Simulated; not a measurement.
Program: an electronic-structure code.

The input (input.yaml):

```yaml
crystal:
  periodic: [false, false, false]
  atoms:
    - { symbol: C, position_ang: [0.511075, 0.483011, -0.981402] }
    - { symbol: "N", position_ang: [-0.405909, -0.223225, -0.105949] }
    - { symbol: B, position_ang: [-0.263089, -0.419365, 1.261029] }
    - { symbol: Cl, position_ang: [-1.510989, -1.322401, 2.161695] }
    - { symbol: H, position_ang: [0.905952, -0.174084, -1.775999] }
    - { symbol: H, position_ang: [0.027153, 1.347402, -1.468925] }
    - { symbol: H, position_ang: [1.362863, 0.856946, -0.396465] }
    - { symbol: H, position_ang: [-1.227735, -0.60264, -0.569307] }
    - { symbol: H, position_ang: [0.68918, 0.007956, 1.858123] }
basis:
  gaussian: { orbitals: def2-SVP }
hamiltonian:
  xc: b3lyp
neb:
  order_check: false
  images: 9
  f_tol: 0.05
  max_iterations: 8
  optimiser: cg
  climbing: true
  final_atoms:
    - { symbol: C, position_ang: [0.18862658, 0.85559602, -0.25801697] }
    - { symbol: "N", position_ang: [0.01247384, -0.59487994, -0.64256028] }
    - { symbol: B, position_ang: [0.03934578, -0.16459584, 0.92316805] }
    - { symbol: Cl, position_ang: [-1.58833602, -0.36402052, 1.73375299] }
    - { symbol: H, position_ang: [0.80127813, -1.07255606, -1.07224973] }
    - { symbol: H, position_ang: [-0.65303394, 1.4690441, -0.59339034] }
    - { symbol: H, position_ang: [1.16395482, 1.2477257, -0.56202201] }
    - { symbol: H, position_ang: [-0.87834921, -0.84894209, -1.06494303] }
    - { symbol: H, position_ang: [1.00254103, -0.57377137, 1.51906133] }
  initial_path: idpp
```

Launched with:

```bash
$ dft run input.yaml --threads 2 --pin off --max-ram 3072MiB --backend cpu --events-out ev --progress --plain --runs-dir out
```

Question: Does this input run?

Answer: The input was rejected before any iteration.

```
Error: YAML parse error: error: line 22 column 14: unknown variant `cg`, expected one of quadratic_models, fire, lbfgs
  --> <input>:22:14
   |
20 |   f_tol: 0.05
21 |   max_iterations: 8
22 |   optimiser: cg
   |              ^ unknown variant `cg`, expected one of quadratic_models, fire, lbfgs
23 |   climbing: true
24 |   final_atoms:
```

The B3LYP/def2-SVP path search behind this (9 atoms in its input) lasted 0.02 s of wall time on 2 threads of Arm Neoverse V1. The host was shared, so the time is rough. The program was a development build.
